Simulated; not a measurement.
The numbers below are computed, except where a source is named.
Cf26+, configuration [Xe] 4f14 5d4.

Code: a radial shooting solver on a logarithmic mesh with Libxc functionals. Model: non-relativistic Kohn-Sham, LDA (Slater exchange, Perdew-Wang correlation), spin-unpolarised, spherical densities, point nucleus; relativity is left out, which matters for an element this heavy.

Energy parts (hartree):
part                       energy
total                 -29548.5597
kinetic                29542.0522
electron-nucleus      -68290.2319
Hartree                 9643.6184
exchange-correlation    -443.9984

Orbitals (lengths in bohr, moments of r in powers of bohr; <r^-3> diverges for s and p1/2; r(max) is where P^2 peaks):
orbital  occ.  eigenvalue (hartree)  <1/r>  <r^-3>   r(max)      <r>
1s          2             -4232.267  97.40       -  0.01025  0.01543
2s          2             -764.2526  23.16       -  0.05535  0.06441
2p          6             -741.9771  23.22   34270  0.04278  0.05426
3s          2             -214.8456  9.180       -   0.1489   0.1595
3p          6             -203.7797  9.151    7881   0.1393   0.1509
3d         10             -183.0634  9.111    1445   0.1082   0.1304
4s          2             -73.43829  4.233       -   0.3213   0.3349
4p          6             -68.20298  4.165    2128   0.3172   0.3328
4d         10             -58.40532  4.032   363.2   0.3033   0.3258
4f         14             -44.76772  3.830   97.89   0.2527   0.3061
5s          2             -32.92052  2.150       -   0.6302   0.6404
5p          6             -30.65582  2.086   647.7   0.6411   0.6538
5d          4             -26.54866  1.958   103.8   0.6632   0.6819

The highest occupied level is 5d at -722.43 eV. Virial ratio -V/T = 2.00022. The density falls to 0.001 e/bohr^3 at r = 1.57 bohr. The electron density at the nucleus is 6.8e+05 e/bohr^3.

The calculation behind this took 0.11 s of wall time on one thread (processor not recorded).
